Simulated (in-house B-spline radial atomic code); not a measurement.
Ionisation energies along the 103-electron series, configuration [Rn] 5f14 6d3, as differences of self-consistent energies. Dirac energy differences include first-order Breit, QED and recoil terms. NIST's values go from ground level to ground level; the uncertainty of those that are theory runs from under 0.1 % in few-electron ions to several per cent in heavy many-electron ones. Computed with a B-spline radial code for spherical atoms: Dirac-Hartree-Fock, average of the configuration, finite nuclei.

For ions that NIST doesn't list, the configuration is carried over from the isoelectronic series.

```csv
ion,configuration after,ionisation energy (eV),IE/(q+1)² (eV),Breit and QED recoil part (eV),tabulated value (eV),computed minus tabulated (eV)
Sg3+,[Rn] 5f14 6d2,33.22,2.0763,0.0063329,35.5,-2.28
Bh4+,[Rn] 5f14 6d2,?,?,?,?,?
Hs5+,[Rn] 5f14 6d2,?,?,?,?,?
Mt6+,[Rn] 5f14 6d2,77.73,1.5864,-0.0051466,-,-
Ds7+,[Rn] 5f14 6d2,94.85,1.4821,-0.011468,-,-
Rg8+,[Rn] 5f14 6d2,?,?,?,-,-
Cn9+,[Rn] 5f14 6d2,132.19,1.3219,-0.02747,-,-
Fl11+,[Rn] 5f14 6d2,173.45,1.2045,-0.047838,-,-
Mc12+,[Rn] 5f14 6d2,195.50,1.1568,-0.059651,-,-
Lv13+,[Rn] 5f14 6d2,218.47,1.1146,-0.072563,-,-
Ts14+,[Rn] 5f14 6d2,242.35,1.0771,-0.086588,-,-
Og15+,[Rn] 5f14 6d2,267.13,1.0435,-0.10174,-,-
```

(1) Fill in the row of Bh4+.

(2) Fill in the row of Hs5+.

(3) Fill in the row of Rg8+.

Where a p, d or f electron is removed, the computed value is a mean over both j, so it misses the tabulated one by a part of the spin-orbit splitting; averaging over terms and missing correlation add to the gap, relatively most at low charge.

## Answers

(1) ionisation energy (eV): 46.84; IE/(q+1)² (eV): 1.8734; Breit and QED recoil part (eV): 0.0038713; tabulated value (eV): 49; computed minus tabulated (eV): -2.16.

(2) ionisation energy (eV): 61.71; IE/(q+1)² (eV): 1.7141; Breit and QED recoil part (eV): -8.0273e-06; tabulated value (eV): 64; computed minus tabulated (eV): -2.29.

(3) ionisation energy (eV): 113.02; IE/(q+1)² (eV): 1.3953; Breit and QED recoil part (eV): -0.018916.

Cost: 24 timed runs behind this needed 1.2 to 3 s of wall time each (median 1.8 s), on one thread (processor not recorded).
